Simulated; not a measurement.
Gas-phase electronic energies from the program, PBE0-D4/def2-TZVP geometries. CCSD(T)/CBS adds triple-zeta CCSD(T) − MP2 to the extrapolated MP2 energy (def2 sets, frozen cores). Functionals use def2-TZVPP. B3LYP here is the variant with VWN-RPA as its local correlation; programs differ in this. One conformer a species, not always the lowest.

Consider the ligand exchange at a B–O bond: `FCOB[SiH3]` + `CN[SiH3]` → `CN([SiH3])B[SiH3]` + `OCF`.

(1) Is it downhill or uphill in electronic energy at CCSD(T)/CBS, and by how much? (An estimate is asked.)

(2) What do these levels give: PBE-D4, r2SCAN-D4, ωB97X-V, PBE, r2SCAN, B3LYP, MP2/def2-TZVPP, SCS-MP2/def2-TZVPP, CCSD/def2-TZVPP, MP2/def2-QZVPP, HF/CBS(def2), MP2/CBS(def2)? (An estimate is asked.)

Largest T1 diagnostic among the species: 0.014.

## Answers

(1) Computed: Downhill: ΔE = -19.5 kJ/mol.

(2) The calculation gave: PBE-D4 -23.2, r2SCAN-D4 -16.9, ωB97X-V -13.4, PBE -18.4, r2SCAN -15.5, B3LYP -8.4, MP2/def2-TZVPP -22.7, SCS-MP2/def2-TZVPP -17.5, CCSD/def2-TZVPP -15.8, MP2/def2-QZVPP -22.5, HF/CBS(def2) 4.3, MP2/CBS(def2) -22.8 kJ/mol.

In def2-TZVPP, CCSD(T) changes the Hartree–Fock value by −23.0 kJ/mol (the triples alone add −3.7 kJ/mol) and MP2 changes it by −26.2 kJ/mol. The D4 term adds −7.7 kJ/mol with B3LYP and −4.3 kJ/mol with PBE0; it sums over pairs of atoms, weighted by their polarisabilities, and B3LYP, whose exchange is more repulsive, gets the larger term.

Wall-clock times of runs on species here (6 to 15 atoms): PBE-D4/def2-TZVPP single point (4 runs), 0.85 to 4.6 s each; r2SCAN-D4/def2-TZVPP single point (4 runs), 1.6 to 7.5 s each; PBE0-D4/def2-TZVP relaxation (4 runs), 6.5 to 61 s each; PBE0-D4/def2-TZVP vibrational analysis (3 runs), 24 s to 2.8 min each. They ran on 2 to 4 threads of AMD EPYC 9R45 or virtual AMD Turin (where recorded). Some hosts were shared with other jobs. The program was a development build.
